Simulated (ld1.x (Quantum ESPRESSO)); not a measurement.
## Building the ultrasoft potential for gold (LDA (PZ), scalar-relativistic).

Input for ld1.x (Quantum ESPRESSO) 7.5:

```
&input
   title='Au', zed=79., rel=1, dft='PZ', iswitch=3,
   config='[Xe] 4f14 5d10 6s1 6p0',
   nld=3, rlderiv=2.45, eminld=-10.0, emaxld=5.0, deld=0.04
 /
 &inputp
   pseudotype=3, tm=.true., lloc=-2, rcloc=1.65,
   nlcc=.true., rcore=0.85,
   which_augfun='PSQ', rmatch_augfun=1.55,
   file_pseudopw='Au.UPF', file_wfcaegen='ae.wfc', file_wfcncgen='nc.wfc', file_beta='beta', file_chi='chi', file_wfcusgen='us.wfc'
 /
6
5S  1  0   2.00   0.00  1.70  1.90  0.0
6S  2  0   1.00   0.00  1.70  1.90  0.0
5P  2  1   6.00   0.00  1.40  1.70  0.0
6P  3  1   0.00   0.00  1.40  1.70  0.0
5D  3  2  10.00   0.00  2.05  2.25  0.0
5D  3  2   0.00   0.60  2.05  2.25  0.0
 &test
   configts(1)='5s2 5p6 5d10 6s1 6p0'
 /
```

Command:

```bash
ld1.x < Au.in > Au.out
```

Output (shortened: banner, matrices, multipoles, cross overlaps and the repeated all-electron block are left out):

```
Program LD1 v.7.5
     --------------------------- All-electron run ----------------------------

     Au
     scalar relativistic calculation

     atomic number is 79.00
     dft =PZ   lsd =0 sic =0 latt =0  beta=0.20 tr2=1.0E-14
     Exchange-correlation= PZ
                           (   1   1   0   0   0   0   0)
     mesh =1279 r(mesh) = 100.03820 a.u. xmin = -7.00 dx = 0.01250
     1 Ry =  13.60569312 eV, c = 137.03599908

     n l     nl                  e(Ry)          e(Ha)          e(eV)
     1 0     1S 1( 2.00)     -5933.0796     -2966.5398    -80723.6610
     2 0     2S 1( 2.00)     -1046.9172      -523.4586    -14244.0335
     2 1     2P 1( 6.00)      -905.3134      -452.6567    -12317.4162
     3 0     3S 1( 2.00)      -247.0751      -123.5376     -3361.6284
     3 1     3P 1( 6.00)      -206.0142      -103.0071     -2802.9658
     4 0     4S 1( 2.00)       -53.5796       -26.7898      -728.9881
     4 1     4P 1( 6.00)       -40.1131       -20.0566      -545.7669
     3 2     3D 1(10.00)      -162.1082       -81.0541     -2205.5946
     5 0     5S 1( 2.00)        -7.9952        -3.9976      -108.7801
     5 1     5P 1( 6.00)        -4.4144        -2.2072       -60.0614
     4 2     4D 1(10.00)       -23.9517       -11.9758      -325.8790
     4 3     4F 1(14.00)        -5.9970        -2.9985       -81.5932
     5 2     5D 1(10.00)        -0.5231        -0.2615        -7.1170
     6 0     6S 1( 1.00)        -0.4476        -0.2238        -6.0902
     6 1     6P 1( 0.00)        -0.0652        -0.0326        -0.8866

     final scf error:  8.5E-15 reached in  42 iterations

     Etot =  -38002.740594 Ry,  -19001.370297 Ha, -517053.626353 eV

     Ekin =   42520.902916 Ry,   21260.451458 Ha,  578526.356382 eV
     Encl =  -94590.593079 Ry,  -47295.296540 Ha,-1286970.581760 eV
     Eh   =   14770.572661 Ry,    7385.286330 Ha,  200963.878873 eV
     Exc  =    -703.623091 Ry,    -351.811545 Ha,   -9573.279848 eV

     normalization and overlap integrals

     s(1S/1S) =  1.000000  <r> =   0.0169  <r2> =    0.0004  r(max) =   0.0104
     s(2S/2S) =  1.000000  <r> =   0.0712  <r2> =    0.0060  r(max) =   0.0604
     s(2P/2P) =  1.000000  <r> =   0.0643  <r2> =    0.0050  r(max) =   0.0501
     s(3S/3S) =  1.000000  <r> =   0.1840  <r2> =    0.0387  r(max) =   0.1704
     s(3P/3P) =  1.000000  <r> =   0.1852  <r2> =    0.0398  r(max) =   0.1683
     s(4S/4S) =  1.000000  <r> =   0.4073  <r2> =    0.1872  r(max) =   0.3841
     s(4P/4P) =  1.000000  <r> =   0.4339  <r2> =    0.2140  r(max) =   0.4038
     s(3D/3D) =  1.000000  <r> =   0.1677  <r2> =    0.0329  r(max) =   0.1378
     s(5S/5S) =  1.000000  <r> =   0.9257  <r2> =    0.9621  r(max) =   0.8441
     s(5P/5P) =  1.000000  <r> =   1.0720  <r2> =    1.3018  r(max) =   0.9565
     s(4D/4D) =  1.000000  <r> =   0.4586  <r2> =    0.2431  r(max) =   0.4088
     s(4F/4F) =  1.000000  <r> =   0.4987  <r2> =    0.3016  r(max) =   0.3746
     s(5D/5D) =  1.000000  <r> =   1.6216  <r2> =    3.1921  r(max) =   1.2129
     s(6S/6S) =  1.000000  <r> =   2.8367  <r2> =    9.2716  r(max) =   2.3234
     s(6P/6P) =  1.000000  <r> =   4.7661  <r2> =   27.5522  r(max) =   3.5098

     ------------------------ End of All-electron run ------------------------

     --------------------- Generating US pseudopotential ---------------------

      Generating local potential from pseudized AE potential:
      Matching radius rcloc =   1.6500
      Enforcing V''(0)=0 (lloc=-2)

      Local pseudo, rcloc= 1.658 Estimated cut-off energy=    11.90 Ry

      Computing core charge for nlcc:

       r > 0.85 : true rho core
       r < 0.85 : rho core = a sin(br)/r    a=  24.07  b=   3.18

      Integrated core pseudo-charge :   8.23
      Wfc-us  5S rcutus= 1.879  Estimated cut-off energy=    16.70 Ry
      Wfc-us  6S rcutus= 1.879  Estimated cut-off energy=    33.83 Ry
      Wfc-us  5P rcutus= 1.700  Estimated cut-off energy=    29.77 Ry
      Wfc-us  6P rcutus= 1.700  Estimated cut-off energy=    54.69 Ry
      Wfc-us  5D rcutus= 2.238  Estimated cut-off energy=    23.52 Ry
      Wfc-us  5D rcutus= 2.238  Estimated cut-off energy=    38.66 Ry

     Q pseudized with Bessel functions
     Expected ecutrho=     202.4889 due to l1=  2   l2=  2

     ------------------- End of pseudopotential generation -------------------

     Computing logarithmic derivative in   2.45794
     Computing logarithmic derivative in   2.45794
     Computing the partial wave expansion
     R is outside the sphere for l=    0 j= 0.00
     R is outside the sphere for l=    0 j= 0.00
     R is outside the sphere for l=    1 j= 0.00
     R is outside the sphere for l=    1 j= 0.00
     R is outside the sphere for l=    2 j= 0.00
     R is outside the sphere for l=    2 j= 0.00

     ---------------------- Testing the pseudopotential ----------------------

     Au
     scalar relativistic calculation

     atomic number is 79.00   valence charge is 19.00
     dft =PZ   lsd =0 sic =0 latt =0  beta=0.20 tr2=1.0E-14
     mesh =1279 r(mesh) = 100.03820 xmin = -7.00 dx = 0.01250

     n l     nl             e AE (Ry)        e PS (Ry)    De AE-PS (Ry)
     1 0     5S   1( 2.00)       -7.99519       -7.99516       -0.00002
     2 1     5P   1( 6.00)       -4.41443       -4.41442       -0.00002
     3 2     5D   1(10.00)       -0.52309       -0.52308       -0.00001
     2 0     6S   1( 1.00)       -0.44762       -0.44762       -0.00000
     3 1     6P   1( 0.00)       -0.06516       -0.06516       -0.00000

     eps = 8.9E-16  iter =  4

     Etot =  -38002.740594 Ry,  -19001.370297 Ha, -517053.626353 eV
     Etotps =  -293.089096 Ry,    -146.544548 Ha,   -3987.680292 eV

     Ekin =      61.642366 Ry,      30.821183 Ha,     838.687121 eV
     Encl =    -527.224659 Ry,    -263.612330 Ha,   -7173.256920 eV
     Ehrt =     233.412582 Ry,     116.706291 Ha,    3175.739962 eV
     Ecxc =     -48.246336 Ry,     -24.123168 Ha,    -656.424846 eV
     (Ecc =     -17.322833 Ry,      -8.661417 Ha,    -235.689153 eV)
     Epseu=     -12.673048 Ry,      -6.336524 Ha,    -172.425608 eV

     ---------------------- End of pseudopotential test ----------------------
```

Generation and configuration tests took about 1.6 s on one core of a shared server CPU.
